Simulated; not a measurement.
Isoelectronic series with 27 electrons, each ion in its NIST ground configuration. Calculated with a radial shooting solver on a logarithmic mesh with Libxc functionals: scalar-relativistic Kohn-Sham, SCAN, spin-polarised, spherical densities, finite nucleus; open shells are filled with parallel spins first (spin-orbit coupling, left out, can overturn this in heavy ions); meta-GGA in the generalised Kohn-Sham scheme; Fermi nuclear charge, rms radius of each element as measured or else 0.836 A^(1/3) + 0.57 fm. Total energies (hartree) and mean radii <r> (bohr):

ion,configuration,E (hartree),3d down,3d up
Xe27+,[Ar] 3d9,-7063.32427,0.2686,0.2683
Sm35+,[Ar] 3d9,-9682.2735,0.2215,0.2213
Pt51+,[Ar] 3d9,-16373.0587,0.1637,0.1636
Rn59+,[Ar] 3d9,-20528.7435,0.1446,0.1445
Pu67+,[Ar] 3d9,-25304.7154,0.1294,0.1293
No75+,[Ar] 3d9,-30791.0855,0.1169,0.1168
Ds83+,[Ar] 3d9,-37111.4277,0.1064,0.1064

Estimate the row of Yb43+ ([Ar] 3d9).

Answer. E (hartree) -12773.4025; 3d down 0.1884; 3d up 0.1882.

Timing: 8 timed runs behind this needed 0.17 to 0.21 s of wall time each (median 0.18 s), on one thread (processor not recorded).
